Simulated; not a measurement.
**Nudged elastic band run: CH₄ClFGe**

Input file:

```yaml
crystal:
  periodic: [false, false, false]
  atoms:
    - { symbol: Ge, position_ang: [0.220725, -0.051023, 0.008946] }
    - { symbol: F, position_ang: [0.55718, -0.269119, 1.70142] }
    - { symbol: H, position_ang: [1.569162, 0.217903, -0.667469] }
    - { symbol: Cl, position_ang: [-0.97167, 1.736282, -0.133145] }
    - { symbol: C, position_ang: [-0.813537, -1.564259, -0.583937] }
    - { symbol: H, position_ang: [-1.720906, -1.640478, 0.032068] }
    - { symbol: H, position_ang: [-1.102956, -1.435767, -1.636943] }
    - { symbol: H, position_ang: [-0.224197, -2.48714, -0.477841] }
basis:
  gaussian: { orbitals: def2-SVP }
hamiltonian:
  xc: pbe0
neb:
  order_check: false
  images: 9
  f_tol: 0.05
  max_iterations: 60
  final_atoms:
    - { symbol: Ge, position_ang: [0.6253197, -0.28956157, -1.0852698] }
    - { symbol: F, position_ang: [1.05794499, -0.13772038, 1.19715478] }
    - { symbol: H, position_ang: [0.47882168, 0.61704985, 1.1596339] }
    - { symbol: Cl, position_ang: [-0.59017602, 1.53428281, -0.36116664] }
    - { symbol: C, position_ang: [-0.80276703, -1.61448889, -0.69952374] }
    - { symbol: H, position_ang: [-1.36374416, -1.38352136, 0.21759693] }
    - { symbol: H, position_ang: [-1.50952027, -1.58901431, -1.54825861] }
    - { symbol: H, position_ang: [-0.38207789, -2.63062715, -0.63706783] }
  initial_path:
    images:
      - { positions_ang: [[0.220725, -0.051023, 0.008946], [0.55718, -0.269119, 1.70142], [1.569162, 0.217903, -0.667469], [-0.97167, 1.736282, -0.133145], [-0.813537, -1.564259, -0.583937], [-1.720906, -1.640478, 0.032068], [-1.102956, -1.435767, -1.636943], [-0.224197, -2.48714, -0.477841]] }
      - { positions_ang: [[0.17799624, -0.04127762, 0.00655924], [0.66316708, -0.21674321, 1.66827769], [1.59646918, 0.17081991, -0.4503834], [-0.98165988, 1.75236509, -0.25603149], [-0.83739, -1.57038746, -0.59684003], [-1.66397016, -1.73207966, 0.06626181], [-1.22057331, -1.40809364, -1.59007123], [-0.22023814, -2.44820441, -0.60467358]] }
      - { positions_ang: [[0.13526747, -0.03153224, 0.00417248], [0.76915416, -0.16436742, 1.63513537], [1.62377636, 0.12373682, -0.23329781], [-0.99164976, 1.76844817, -0.37891798], [-0.86124301, -1.57651591, -0.60974306], [-1.60703432, -1.82368132, 0.10045562], [-1.33819061, -1.38042028, -1.54319947], [-0.21627928, -2.40926882, -0.73150615]] }
      - { positions_ang: [[0.09253871, -0.02178686, 0.00178571], [0.87514123, -0.11199163, 1.60199306], [1.65108354, 0.07665373, -0.01621221], [-1.00163964, 1.78453126, -0.50180447], [-0.88509601, -1.58264437, -0.62264609], [-1.55009848, -1.91528298, 0.13464943], [-1.45580792, -1.35274692, -1.4963277], [-0.21232042, -2.37033323, -0.85833873]] }
      - { positions_ang: [[0.04980994, -0.01204149, -0.00060105], [0.98112831, -0.05961584, 1.56885074], [1.67839072, 0.02957064, 0.20087339], [-1.01162952, 1.80061434, -0.62469096], [-0.90894901, -1.58877283, -0.63554913], [-1.49316265, -2.00688464, 0.16884324], [-1.57342522, -1.32507356, -1.44945594], [-0.20836156, -2.33139764, -0.9851713]] }
      - { positions_ang: [[0.00708118, -0.00229611, -0.00298781], [1.08711539, -0.00724005, 1.53570843], [1.70569789, -0.01751245, 0.41795899], [-1.0216194, 1.81669743, -0.74757745], [-0.93280202, -1.59490128, -0.64845216], [-1.43622681, -2.0984863, 0.20303705], [-1.69104253, -1.2974002, -1.40258417], [-0.20440271, -2.29246205, -1.11200388]] }
      - { positions_ang: [[0.13072888, -0.0597492, -0.21944421], [1.08128131, -0.03333612, 1.4679977], [1.46032265, 0.10940001, 0.56629397], [-0.93533073, 1.76021451, -0.67029529], [-0.90679502, -1.5988188, -0.65866647], [-1.42173028, -1.95549331, 0.20594903], [-1.65473808, -1.35572302, -1.43171906], [-0.23993774, -2.36009507, -1.01701667]] }
      - { positions_ang: [[0.25437658, -0.11720229, -0.4359006], [1.07544723, -0.05943218, 1.40028697], [1.21494741, 0.23631247, 0.71462895], [-0.84904205, 1.70373158, -0.59301312], [-0.88078802, -1.60273632, -0.66888079], [-1.40723375, -1.81250032, 0.208861], [-1.61843363, -1.41404584, -1.46085395], [-0.27547278, -2.42772809, -0.92202946]] }
      - { positions_ang: [[0.37802429, -0.17465538, -0.652357], [1.06961315, -0.08552825, 1.33257624], [0.96957217, 0.36322493, 0.86296394], [-0.76275337, 1.64724866, -0.51573096], [-0.85478102, -1.60665385, -0.67909511], [-1.39273722, -1.66950734, 0.21177298], [-1.58212917, -1.47236866, -1.48998883], [-0.31100781, -2.49536111, -0.82704225]] }
      - { positions_ang: [[0.50167199, -0.23210847, -0.8688134], [1.06377907, -0.11162431, 1.26486551], [0.72419693, 0.49013739, 1.01129892], [-0.6764647, 1.59076573, -0.4384488], [-0.82877403, -1.61057137, -0.68930943], [-1.37824069, -1.52651435, 0.21468495], [-1.54582472, -1.53069149, -1.51912372], [-0.34654285, -2.56299413, -0.73205504]] }
      - { positions_ang: [[0.6253197, -0.28956157, -1.0852698], [1.05794499, -0.13772038, 1.19715478], [0.47882168, 0.61704985, 1.1596339], [-0.59017602, 1.53428281, -0.36116664], [-0.80276703, -1.61448889, -0.69952374], [-1.36374416, -1.38352136, 0.21759693], [-1.50952027, -1.58901431, -1.54825861], [-0.38207789, -2.63062715, -0.63706783]] }
```

Run as:

```bash
$ dft run input.yaml --threads 2 --pin off --max-ram 3072MiB --backend cpu --events-out ev --progress --plain --runs-dir out
```

Output, in part (warnings, iteration lines, the closing report on the highest movable image, with atoms numbered from 0):

```
NEB end point (image 0): max|allowed force component| = 1.621e-2 eV/Å (the criterion of neb.relax_end_points is 1.000e-2)
NEB end point (image 10): max|allowed force component| = 2.896e-2 eV/Å (the criterion of neb.relax_end_points is 1.000e-2)
NEB iter   1: max|band force component| = 3.636e1 eV/Å  barrier→ = 7.8546 eV  barrier← = 6.4440 eV  Δτ_max = 0.2000 Å  (294 SCF iters)
NEB iter   2: max|band force component| = 3.172e0 eV/Å  barrier→ = 2.7687 eV  barrier← = 1.3580 eV  Δτ_max = 0.2000 Å  (283 SCF iters)
NEB iter   3: max|band force component| = 2.005e0 eV/Å  barrier→ = 2.5008 eV  barrier← = 1.0901 eV  Δτ_max = 0.2000 Å  (266 SCF iters)
NEB iter   4: max|band force component| = 9.919e-1 eV/Å  barrier→ = 2.5998 eV  barrier← = 1.1891 eV  Δτ_max = 0.1988 Å  (261 SCF iters)
NEB iter   5: max|band force component| = 1.926e0 eV/Å  barrier→ = 2.7179 eV  barrier← = 1.3072 eV  Δτ_max = 0.0999 Å  (257 SCF iters)
NEB iter   6: max|band force component| = 9.858e-1 eV/Å  barrier→ = 2.3681 eV  barrier← = 0.9574 eV  Δτ_max = 0.1024 Å  (258 SCF iters)
NEB iter   7: max|band force component| = 3.388e0 eV/Å  barrier→ = 2.5849 eV  barrier← = 1.1742 eV  Δτ_max = 0.0505 Å  (259 SCF iters)
NEB iter   8: max|band force component| = 1.856e0 eV/Å  barrier→ = 2.5784 eV  barrier← = 1.1678 eV  Δτ_max = 0.1008 Å  (251 SCF iters)
NEB iter   9: max|band force component| = 7.593e-1 eV/Å  barrier→ = 2.5896 eV  barrier← = 1.1789 eV  Δτ_max = 0.2000 Å  (262 SCF iters)
NEB iter  10: max|band force component| = 1.815e0 eV/Å  barrier→ = 2.3854 eV  barrier← = 0.9747 eV  Δτ_max = 0.1002 Å  (266 SCF iters)
NEB iter  11: max|band force component| = 7.522e-1 eV/Å  barrier→ = 2.4048 eV  barrier← = 0.9942 eV  Δτ_max = 0.1947 Å  (255 SCF iters)
NEB iter  12: max|band force component| = 1.498e0 eV/Å  barrier→ = 2.2666 eV  barrier← = 0.8559 eV  CI = image 4  Δτ_max = 0.1658 Å  (256 SCF iters)
NEB iter  13: max|band force component| = 1.666e0 eV/Å  barrier→ = 2.7248 eV  barrier← = 1.3141 eV  CI = image 4  Δτ_max = 0.0818 Å  (270 SCF iters)
NEB iter  14: max|band force component| = 1.480e0 eV/Å  barrier→ = 2.6548 eV  barrier← = 1.2441 eV  CI = image 4  Δτ_max = 0.0644 Å  (247 SCF iters)
NEB iter  15: max|band force component| = 3.234e-1 eV/Å  barrier→ = 2.5756 eV  barrier← = 1.1649 eV  CI = image 4  Δτ_max = 0.0120 Å  (238 SCF iters)
NEB iter  16: max|band force component| = 1.073e-1 eV/Å  barrier→ = 2.5716 eV  barrier← = 1.1609 eV  CI = image 4  Δτ_max = 0.0284 Å  (222 SCF iters)
NEB iter  17: max|band force component| = 2.958e-2 eV/Å  barrier→ = 2.5705 eV  barrier← = 1.1598 eV  CI = image 4  Δτ_max = 0.0000 Å  (490 SCF iters)
Total energy: -72830.76362406 eV, -2676.4811967197 hartree
Atom 0 at     0.253027     0.007894    -0.447715 Å, force    -0.004924     0.007306     0.017902 eV/Å
Atom 1 at     0.988336    -0.226309     1.417981 Å, force     0.010097    -0.005795    -0.022380 eV/Å
Atom 2 at     1.658317     0.132288     0.374551 Å, force    -0.024102    -0.002189     0.008356 eV/Å
Atom 3 at    -1.155441     1.655177    -0.285093 Å, force     0.005303     0.004537    -0.004038 eV/Å
Atom 4 at    -0.890082    -1.550144    -0.676882 Å, force     0.010559    -0.006796    -0.015213 eV/Å
Atom 5 at    -1.560567    -1.613070     0.193649 Å, force     0.003721     0.005949     0.004781 eV/Å
Atom 6 at    -1.498475    -1.437041    -1.586156 Å, force     0.002560    -0.000218     0.005041 eV/Å
Atom 7 at    -0.281314    -2.462395    -0.747237 Å, force    -0.003214    -0.002794     0.005551 eV/Å
Dipole moment:     0.041655    -0.400194    -0.388918 e Å
```

The forces met the threshold. A vibrational analysis at the climbing image gives one clearly imaginary mode, 1289i cm⁻¹: a first-order saddle point. The orbitals stay closed-shell, which can raise the energy where a bond breaks towards radicals; this wasn't checked here.

Final band (atoms are numbered from 1 in the order of the input):

| image | path coordinate (Å) | energy (eV) | Ge1–F2 (Å) | Ge1–H3 (Å) | F2–H3 (Å) |
| --- | --- | --- | --- | --- | --- |
| 0 | 0.00 | 0.00 | 1.74 | 1.53 | 2.62 |
| 1 | 0.44 | 0.01 | 1.74 | 1.53 | 2.59 |
| 2 | 0.88 | 0.34 | 1.74 | 1.52 | 2.25 |
| 3 | 1.32 | 1.51 | 1.82 | 1.53 | 1.76 |
| 4 | 1.76 | 2.57 | 2.02 | 1.63 | 1.29 |
| 5 | 2.25 | 1.82 | 2.33 | 2.09 | 0.95 |
| 6 | 2.74 | 1.66 | 2.43 | 2.62 | 0.93 |
| 7 | 3.23 | 1.63 | 2.44 | 2.81 | 0.93 |
| 8 | 3.72 | 1.57 | 2.43 | 2.76 | 0.93 |
| 9 | 4.21 | 1.44 | 2.39 | 2.56 | 0.94 |
| 10 | 4.70 | 1.41 | 2.33 | 2.43 | 0.95 |

Time of the run: 5.7 min on 2 threads of Arm Neoverse V2 (shared host), peak memory 0.22 GiB.
